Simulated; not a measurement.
Candidate structures and what became of them. [NbH4]+. Multiplicity 1 throughout.

A. square pyramidal with the centre at the apex
B. square planar
C. trigonal monopyramidal
D. seesaw
E. tetrahedral

From which guess does MP2/def2-TZVP with def2 ECPs, restricted, no frozen orbitals as run reach the lowest energy?

A and B (final structure: same bonds, four-coordinate with largest angles of 98° and 98°; C4v).

|  | first stationary point | final structure | point group | ΔE (kcal/mol) |
|---|---|---|---|---|
| A | minimum | same bonds, four-coordinate with largest angles of 98° and 98° | C4v | 0.0 |
| B | saddle of order 3 (C2v; four-coordinate with largest angles of 164° and 132°; against the end: H–Nb 1.69/1.79 against 1.69 Å; sorted bond angles differing by up to 67°) | same bonds, four-coordinate with largest angles of 98° and 98° | C4v | 0.0 |
| C | minimum | same bonds, tetrahedral; against A: sorted bond angles differing by up to 45° | Td | 2.5 |
| D | minimum | same bonds, tetrahedral; against A: sorted bond angles differing by up to 45° | Td | 2.5 |
| E | minimum | same bonds, tetrahedral; against A: sorted bond angles differing by up to 45° | Td | 2.5 |

A symmetric start tends to keep its symmetry and may stop on a saddle point; such points were followed down their imaginary modes. ΔE is the electronic energy of the final structure above the lowest one found. Bonds are judged by distance (1.2 times the sum of covalent radii, 1.32 for bridging hydrogen, 1.5 where pieces are held stiffly; atoms across a flat four-ring of two O, N, S or halogen bridges, and doubly bridged s-block atoms, are not joined). A few starts can't show that the lowest structure is among them.
